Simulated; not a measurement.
C₁₂H₄₂O₂₀Sn₁₂⁺ (started as a model of: [(RSn)12O14(OH)6]2+, R = Me). Total charge 1; doublet. Geometry PBE-D4/def2-SVP, that of the charge +2 singlet; atoms count from 1.

```xyz
86

Sn    1.946   -1.517    2.475
Sn   -1.119   -2.828    1.737
Sn   -0.892    0.148    3.378
Sn   -1.825   -2.276   -1.502
Sn   -1.448    2.662    1.223
Sn    3.246   -0.100   -0.277
Sn    1.805    2.270    1.488
Sn    1.430   -2.670   -1.227
Sn   -3.268    0.088    0.282
Sn   -1.969    1.501   -2.476
Sn    1.094    2.823   -1.746
Sn    0.862   -0.161   -3.385
O    -0.015   -1.007    1.817
O     2.650    0.377    1.721
O     2.476   -1.965    0.435
O    -0.339   -3.178   -0.243
O    -2.553   -1.865    0.463
O     0.050    1.908    2.554
O    -2.343    0.878    1.974
O    -0.060   -1.911   -2.548
O    -2.668   -0.380   -1.714
O     0.320    3.167    0.236
O    -2.498    1.958   -0.437
O     2.543    1.856   -0.476
O     2.336   -0.882   -1.982
O    -0.003    0.998   -1.821
O     0.782   -3.340    2.668
O     0.988   -0.587    4.187
O    -1.974   -1.744    3.429
O    -0.803    3.330   -2.673
O    -1.088    0.427   -4.162
O     1.812    1.790   -3.516
C     3.740   -2.185    3.453
C    -2.115   -4.705    2.062
C    -1.679    0.999    5.188
C    -3.009   -3.753   -2.496
C    -2.390    4.410    2.021
C     5.377   -0.156   -0.459
C     2.993    3.755    2.468
C     2.377   -4.414   -2.025
C    -5.397    0.139    0.476
C    -3.751    2.186   -3.464
C     2.106    4.694   -2.055
C     1.669   -1.004   -5.190
H     1.166   -4.236    2.685
H     1.465   -0.188    4.938
H    -2.133   -2.199    4.277
H    -1.184    4.228   -2.689
H    -1.170    0.782   -5.067
H     2.668    1.965   -3.950
H     3.469   -2.714    4.385
H     4.278   -2.864    2.766
H     4.364   -1.301    3.678
H    -3.205   -4.532    1.998
H    -1.792   -5.409    1.274
H    -1.845   -5.098    3.060
H    -1.161    1.958    5.374
H    -2.762    1.168    5.043
H    -1.509    0.303    6.031
H    -4.031   -3.725   -2.077
H    -3.025   -3.517   -3.576
H    -2.548   -4.743   -2.324
H    -1.682    5.256    1.949
H    -3.301    4.616    1.431
H    -2.652    4.215    3.077
H     5.659   -1.040   -1.058
H     5.711    0.773   -0.958
H     5.810   -0.220    0.556
H     4.020    3.709    2.062
H     2.543    4.745    2.270
H     2.997    3.546    3.554
H     1.681   -5.268   -1.929
H     2.614   -4.228   -3.089
H     3.304   -4.604   -1.453
H    -5.685    1.085    0.970
H    -5.840    0.077   -0.535
H    -5.709   -0.728    1.087
H    -3.476    2.759   -4.369
H    -4.353    1.301   -3.738
H    -4.311    2.829   -2.760
H     3.195    4.522   -1.970
H     1.853    5.080   -3.059
H     1.772    5.402   -1.274
H     1.076   -1.901   -5.443
H     1.609   -0.261   -6.007
H     2.723   -1.280   -5.002
```

In the def2 sets Sn takes a core potential; there is no spin–orbit coupling. Single mean-field runs in def2-SVP are fitted with def2-universal-jkfit.

Problem. Estimate the Mulliken populations of the heavy atoms from the PBE0/def2-SVP orbitals of the program.

Solution. 
```json
{"atom": "Sn1", "charge (e)": "1.22", "spin (α − β)": "0.03"}
{"atom": "Sn2", "charge (e)": "1.21", "spin (α − β)": "0.03"}
{"atom": "Sn3", "charge (e)": "1.21", "spin (α − β)": "0.03"}
{"atom": "Sn4", "charge (e)": "1.15", "spin (α − β)": "0.06"}
{"atom": "Sn5", "charge (e)": "1.13", "spin (α − β)": "0.07"}
{"atom": "Sn6", "charge (e)": "1.13", "spin (α − β)": "0.07"}
{"atom": "Sn7", "charge (e)": "1.13", "spin (α − β)": "0.07"}
{"atom": "Sn8", "charge (e)": "1.13", "spin (α − β)": "0.07"}
{"atom": "Sn9", "charge (e)": "1.15", "spin (α − β)": "0.06"}
{"atom": "Sn10", "charge (e)": "1.21", "spin (α − β)": "0.03"}
{"atom": "Sn11", "charge (e)": "1.22", "spin (α − β)": "0.03"}
{"atom": "Sn12", "charge (e)": "1.21", "spin (α − β)": "0.03"}
{"atom": "O13", "charge (e)": "-0.76", "spin (α − β)": "0.00"}
{"atom": "O14", "charge (e)": "-0.75", "spin (α − β)": "0.00"}
{"atom": "O15", "charge (e)": "-0.75", "spin (α − β)": "0.00"}
{"atom": "O16", "charge (e)": "-0.75", "spin (α − β)": "0.00"}
{"atom": "O17", "charge (e)": "-0.75", "spin (α − β)": "0.00"}
{"atom": "O18", "charge (e)": "-0.75", "spin (α − β)": "0.00"}
{"atom": "O19", "charge (e)": "-0.75", "spin (α − β)": "0.00"}
{"atom": "O20", "charge (e)": "-0.75", "spin (α − β)": "0.00"}
{"atom": "O21", "charge (e)": "-0.75", "spin (α − β)": "0.00"}
{"atom": "O22", "charge (e)": "-0.75", "spin (α − β)": "0.00"}
{"atom": "O23", "charge (e)": "-0.75", "spin (α − β)": "0.00"}
{"atom": "O24", "charge (e)": "-0.75", "spin (α − β)": "0.00"}
{"atom": "O25", "charge (e)": "-0.75", "spin (α − β)": "0.00"}
{"atom": "O26", "charge (e)": "-0.76", "spin (α − β)": "0.00"}
{"atom": "O27", "charge (e)": "-0.54", "spin (α − β)": "0.00"}
{"atom": "O28", "charge (e)": "-0.54", "spin (α − β)": "0.00"}
{"atom": "O29", "charge (e)": "-0.54", "spin (α − β)": "0.00"}
{"atom": "O30", "charge (e)": "-0.54", "spin (α − β)": "0.00"}
{"atom": "O31", "charge (e)": "-0.54", "spin (α − β)": "0.00"}
{"atom": "O32", "charge (e)": "-0.54", "spin (α − β)": "0.00"}
{"atom": "C33", "charge (e)": "-0.36", "spin (α − β)": "0.02"}
{"atom": "C34", "charge (e)": "-0.35", "spin (α − β)": "0.02"}
{"atom": "C35", "charge (e)": "-0.35", "spin (α − β)": "0.02"}
{"atom": "C36", "charge (e)": "-0.34", "spin (α − β)": "0.04"}
{"atom": "C37", "charge (e)": "-0.35", "spin (α − β)": "0.04"}
{"atom": "C38", "charge (e)": "-0.35", "spin (α − β)": "0.04"}
{"atom": "C39", "charge (e)": "-0.34", "spin (α − β)": "0.04"}
{"atom": "C40", "charge (e)": "-0.35", "spin (α − β)": "0.04"}
{"atom": "C41", "charge (e)": "-0.35", "spin (α − β)": "0.04"}
{"atom": "C42", "charge (e)": "-0.35", "spin (α − β)": "0.02"}
{"atom": "C43", "charge (e)": "-0.35", "spin (α − β)": "0.02"}
{"atom": "C44", "charge (e)": "-0.35", "spin (α − β)": "0.02"}
```
Mulliken values depend strongly on the basis.

Problem. Where does the spin sit?

Solution. Summed by element: Sn 0.58, O 0.01, C 0.34, H 0.07, of 1 unpaired in all. Largest on single atoms: Sn7 0.07, Sn6 0.07, Sn5 0.07.

Problem. And the Mayer bond orders between heavy atoms (over 0.3, the first 40 of 66)?

Solution. Sn1–O13 0.52 (2.13 Å); Sn1–O14 0.53 (2.16 Å); Sn1–O15 0.53 (2.15 Å); Sn1–O27 0.51 (2.17 Å); Sn1–O28 0.50 (2.17 Å); Sn1–C33 0.92 (2.15 Å); Sn2–O13 0.53 (2.13 Å); Sn2–O16 0.53 (2.16 Å); Sn2–O17 0.53 (2.15 Å); Sn2–O27 0.50 (2.18 Å); Sn2–O29 0.51 (2.18 Å); Sn2–C34 0.93 (2.15 Å); Sn3–O13 0.53 (2.13 Å); Sn3–O18 0.53 (2.16 Å); Sn3–O19 0.53 (2.15 Å); Sn3–O28 0.50 (2.17 Å); Sn3–O29 0.52 (2.18 Å); Sn3–C35 0.92 (2.15 Å); Sn4–O16 0.56 (2.15 Å); Sn4–O17 0.58 (2.14 Å); Sn4–O20 0.64 (2.08 Å); Sn4–O21 0.64 (2.09 Å); Sn4–C36 0.95 (2.14 Å); Sn5–O18 0.57 (2.14 Å); Sn5–O19 0.58 (2.13 Å); Sn5–O22 0.64 (2.09 Å); Sn5–O23 0.64 (2.09 Å); Sn5–C37 0.95 (2.14 Å); Sn6–O14 0.57 (2.14 Å); Sn6–O15 0.57 (2.14 Å); Sn6–O24 0.64 (2.09 Å); Sn6–O25 0.64 (2.08 Å); Sn6–C38 0.94 (2.14 Å); Sn7–O14 0.64 (2.09 Å); Sn7–O18 0.64 (2.08 Å); Sn7–O22 0.57 (2.14 Å); Sn7–O24 0.57 (2.14 Å); Sn7–C39 0.94 (2.14 Å); Sn8–O15 0.64 (2.09 Å); Sn8–O16 0.64 (2.09 Å).
